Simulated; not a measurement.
All-electron atom: Pm3+ in [Xe] 4f4 (the NIST ground configuration).

All-electron calculation, Dirac Kohn-Sham, BLYP, spin-unpolarised, spherical densities, point nucleus; open shells are shared between the two j in proportion to 2j + 1; speed of light set to 411.108 atomic units (3 times the physical value, a model run). Program: a radial shooting solver on a logarithmic mesh with Libxc functionals.

Energy parts (eV):
part                      energy
total                 -263797.25
kinetic                265789.73
electron-nucleus      -625556.39
Hartree                101985.26
exchange-correlation    -6015.84

Orbitals (lengths in bohr, moments of r in powers of bohr):
| orbital | occ. | eigenvalue (eV) | <r^2> | small-component weight |
|---|---|---|---|---|
| 1s1/2 | 2 | -42849.60 | 0.0008171 | 5.44e-03 |
| 2s1/2 | 2 | -6791.652 | 0.01304 | 1.17e-03 |
| 2p1/2 | 2 | -6444.181 | 0.009702 | 1.17e-03 |
| 2p3/2 | 4 | -6388.612 | 0.009839 | 1.17e-03 |
| 3s1/2 | 2 | -1501.559 | 0.08582 | 3.65e-04 |
| 3p1/2 | 2 | -1349.386 | 0.08069 | 3.59e-04 |
| 3p3/2 | 4 | -1338.310 | 0.08148 | 3.57e-04 |
| 3d3/2 | 4 | -1056.665 | 0.06583 | 3.44e-04 |
| 3d5/2 | 6 | -1053.962 | 0.06606 | 3.44e-04 |
| 4s1/2 | 2 | -319.1090 | 0.4349 | 1.14e-04 |
| 4p1/2 | 2 | -260.9327 | 0.4617 | 1.06e-04 |
| 4p3/2 | 4 | -258.5150 | 0.4660 | 1.06e-04 |
| 4d3/2 | 4 | -156.3418 | 0.5407 | 8.89e-05 |
| 4d5/2 | 6 | -155.8525 | 0.5424 | 8.87e-05 |
| 4f5/2 | 1.71429 | -34.8051 | 1.031 | 5.22e-05 |
| 4f7/2 | 2.28571 | -34.7407 | 1.033 | 5.21e-05 |
| 5s1/2 | 2 | -64.4663 | 2.434 | 2.51e-05 |
| 5p1/2 | 2 | -48.3326 | 3.020 | 2.03e-05 |
| 5p3/2 | 4 | -47.9744 | 3.051 | 2.02e-05 |

The highest occupied level is 4f7/2 at -34.741 eV. The density falls to 0.001 e/bohr^3 at r = 3.39 bohr.

The calculation behind this took 0.2 s of wall time on one thread (processor not recorded).
